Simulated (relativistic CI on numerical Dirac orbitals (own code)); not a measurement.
Fr25+: sensitivity of the levels to the model

Base calculation: Dirac-Coulomb-Breit CI, KLI orbitals optimised for each configuration, model QED (radiative potential, 1s self-energy scaled to tabulated hydrogen-like ionisation energies), unscaled Slater integrals.

Configurations in the expansion (outside the closed core [Kr] 4d10): 4f¹⁴5s², 4f¹⁴5s5p, 4f¹⁴5s5d, 4f¹³5s²5p, 4f¹⁴5s5f, 4f¹⁴5p5d, 4f¹⁴5s5g, 4f¹³5s²5d, 4f¹⁴5s6s, 4f¹⁴5s6p, 4f¹⁴5p5g, 4f¹⁴5d5f, 4f¹³5s²5f, 4f¹³5s²6s, 4f¹⁴5s6d, 4f¹³5s²6p, 4f¹⁴5p², 4f¹³5p³, 4f¹³5p²5d, 4f¹⁴5d², 4f¹³5p5d², 4f¹³5d³, 4f¹⁴5f², 4f¹³5p5f², 4f¹³5d5f², 4f¹⁴5p5f, 4f¹³5p²5f, 4f¹³5p5d5f, 4f¹⁴5g², 4f¹³5p5g², 4f¹³5d5g², 4f¹⁴5d5g, 4f¹³5p5d5g, 4f¹³5d²5g. Double excitations out of closed p, d and f shells are left out; levels of such configurations are missing from the list, as are those of other unlisted configurations, and high levels can miss mixing partners. These lack a partner that the ground configuration has and come out too high: 4f¹³5s²6s, 4f¹³5s²6p, 4f¹³5s²5f.

Variants: (1) valence Slater integrals scaled by 0.9; (2) configuration mixing switched off; (3) Breit term removed. Shifts of the energy above 4f¹⁴5s² ¹S0, in cm⁻¹, for the lowest level and the first level of each name with at least 55 % of one term (blank where a level changes its place among those of its configuration and J or its character, or is not in the variant):

```tsv
Level	Base	Δ(1)	Δ(2)	Δ(3)
4f¹⁴5s² ¹S0	0	0	0	0
4f¹⁴5s5p ³P°0	407043	+2026	-8218	-3220
4f¹⁴5s5p ³P°1	440574	-628	-6184	-3066
4f¹⁴5s5p ³P°2	799768	+1546	-7858	+918
4f¹⁴5s5p ¹P°1	879704	-6448	-636	+963
4f¹⁴5p² ³P0	931806	-1651	-5473	-6651
4f¹³5s²5p ³D3	1103984	+232	-4421	-9509
4f¹³5s²5p ³G3	1166233	+69	-4433	-7031
4f¹⁴5p² ³P1	1291041	+1195	-2943	-2626
4f¹⁴5p² ¹D2	1298140	+1518	+11532	-2373
4f¹³5s²5p ³G5	1494227	+431	-2263	-5106
4f¹³5s²5p ³F4	1516735	-1828	-2304	-5228
4f¹³5s²5p ³D1	1543002	+1788	+1721	-2094
4f¹⁴5s5d ³D1	1559919	+220	-7964	+1628
4f¹⁴5s5d ³D3	1627753	+617	-3786	+4056
4f¹⁴5p² ¹S0	1735819	-4315	-527	+1389
4f¹⁴5p5d ³F°2	1992258	+3054	-5713	-765
4f¹⁴5p5d ³F°3	2102144	+227	-870	+652
4f¹³5s²5d ³P°2	2247183	+2136	-553	-3626
4f¹³5s²5d ³P°1	2315807	+1798	-610	-1691
4f¹³5s²5d ³H°4	2318765	+899	-517	-1038
4f¹³5s²5d ³F°2	2326559	+218	-447	-1496
```

At this charge energies of transitions that change n are usually good to better than 1 %, and those within a shell (Δn = 0) to a few per cent.

Ionisation energy from the two ground configurations alone: base 789.064 eV; Breit term removed 789.795 eV. The NIST ASD value (theoretical) is 810 eV. The gap of more than 2 % comes from missing correlation, or from a tabulated value that is itself an estimate.

LS names give the leading component of a level, which can be under half, so a name can repeat, a term be missing and a line seem to break the LS rules.

Cost: 4 timed runs behind this took 22 to 28 s of wall time each, on one thread of Arm Neoverse N1. The hosts were shared with other jobs.
